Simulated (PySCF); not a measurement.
Isomers of CH11ClN2Si4, one GFN2-xTB conformer each. Single-point energies are computed at PBE0/pcSseg-1 (PySCF, gas phase, no added dispersion term), electronic only.

**Question.** Rank them by PBE0/pcSseg-1 energy, lowest first (kJ/mol).
A. `[SiH3:1][N:2]1[CH2:3][SiH2:4][N:5]([SiH2:6][Cl:7])[SiH2:8]1` with Si4–N5–Si6–Cl7 -4°
B. `[CH2:1]=[N:2][SiH2:3][Si@@H:4]([Cl:5])[N:6]([SiH3:7])[SiH3:8]` with C1–N2–Si3–Si4 112°, N2–Si3–Si4–Cl5 115°, Si3–Si4–N6–Si7 68°

**Answer.** A (0.0), B (182.2).

As drawn, the lower has an Si–C bond, which the higher lacks; the higher has a C=N bond and an Si–Si bond, which the lower lacks. GFN2-xTB itself gives, in the same order: 0.0, 214.3. Both levels put the same isomer lowest.

**Question.** Which frontier levels, dipoles and rotational constants go with these structures?

**Answer.** 
```
                             SMILES  HOMO (eV, PBE0/pcSseg-1)  LUMO (eV)  dipole (D)       A, B, C (MHz)
  [SiH3]N1C[SiH2]N([SiH2]Cl)[SiH2]1                     -7.05      -0.15        1.44  2405, 435.0, 375.9
C=N[SiH2][Si@@H](Cl)N([SiH3])[SiH3]                     -7.12      -1.10        2.78  1076, 597.4, 428.5
```

Time and hardware: of two timed runs behind this (PBE0/pcSseg-1 NMR shielding; inputs of 19 atoms), the shorter needed 59 s of wall time and the longer 65 s, on one thread of Arm Neoverse V1 or Arm Neoverse V2. The hosts were shared, so the times are rough.
